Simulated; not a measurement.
The numbers below are computed, except where a source is named.
Valence configurations of Fm IV (all share [Rn]). Code: a radial shooting solver on a logarithmic mesh with Libxc functionals. Model: Dirac Kohn-Sham, PBE, spin-unpolarised, spherical densities, point nucleus; open shells fill j = l - 1/2 first. Energies are relative to 5f11; eigenvalues in eV.

\begin{tabular}{lrrrrrr}
valence & E (eV) & e(5f5/2) & e(5f7/2) & e(6d3/2) & e(7p1/2) & e(7s1/2) \\ \hline
5f11 & 0.000 & -35.522 & -33.444 & - & - & - \\
5f10 7s1 & 11.185 & -42.355 & -40.171 & - & - & -26.578 \\
5f10.5 6d0.5 & 5.003 & -37.822 & -35.695 & -24.970 & - & - \\
5f9.5 6d1.5 & 17.220 & -42.527 & -40.303 & -26.566 & - & - \\
5f10.5 7p0.5 & 7.766 & -39.381 & -37.249 & - & -20.346 & - \\
5f9 7s2 & 27.308 & -49.544 & -47.253 & - & - & -28.539 \\
5f10 6d1 & 10.735 & -40.158 & -37.983 & -25.774 & - & - \\
5f8.5 6d2 7p0.5 & 36.232 & -48.975 & -46.647 & -29.260 & -21.623 & - \\
5f8.5 6d1.5 7p1 & 40.166 & -50.613 & -48.280 & -30.398 & -22.305 & - \\
5f8.5 6d1.5 7s1 & 34.085 & -49.667 & -47.336 & -29.670 & - & -27.867 \\
\end{tabular}

NIST lists [Rn] 5f11 as the ground configuration; this level of theory agrees among the configurations tried. The energies are those of spherical spin-averaged densities, not of single terms.

Time and hardware: 10 timed runs behind this took 0.3 to 0.33 s of wall time each (median 0.32 s), on one thread (processor not recorded).
